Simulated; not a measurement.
Reaction (silylene formation by 1,1-elimination): `CBO[SiH](N)F` → `N[Si]F` + `CBO`

Gas-phase electronic energies from the program, PBE0-D4/def2-TZVP geometries. CCSD(T)/CBS is the MP2 limit (def2-TZVPP, def2-QZVPP) plus CCSD(T) − MP2 in def2-TZVPP, frozen cores. This one scheme is used for every species. Functionals use def2-TZVPP. Each species was taken in one conformer, which may not be the lowest.

Task: Is it downhill or uphill in electronic energy at CCSD(T)/CBS, and by how much? (Best estimate.)

Result: The calculation gave: Uphill: ΔE = +244.4 kJ/mol.

Task: What do these levels give: r2SCAN-D4, ωB97X-V, B2PLYP, HF/def2-TZVPP, SCS-MP2/def2-QZVPP, CCSD/CBS(def2)? (An estimate is asked.)

Result: the program gave: r2SCAN-D4 252.8, ωB97X-V 248.3, B2PLYP 234.9, HF/def2-TZVPP 257.1, SCS-MP2/def2-QZVPP 251.3, CCSD/CBS(def2) 246.5 kJ/mol.

Largest T1 diagnostic among the species: 0.014.

From PBE to PBE0 (25 % exact exchange), in def2-TZVPP and without D4, ΔE moves by +23.1 kJ/mol. The D4 term adds +14.0 kJ/mol with B3LYP and +7.9 kJ/mol with PBE0; it sums over pairs of atoms, weighted by their polarisabilities, and B3LYP, whose exchange is more repulsive, gets the larger term.

B3LYP here is the variant with VWN-RPA as its local correlation; programs differ in this.

Wall-clock times of runs on species here (5 to 13 atoms): PBE0-D4/def2-TZVPP single point (3 runs), 0.9 to 2.2 s each on 2 threads, plus one NVIDIA H100 GPU for one of the runs; CCSD(T)/def2-QZVPP single point, 3.8 min on 2 threads. The processor was AMD EPYC 7R13 (where recorded). Some hosts and some GPUs were shared with other jobs. The program was a development build.
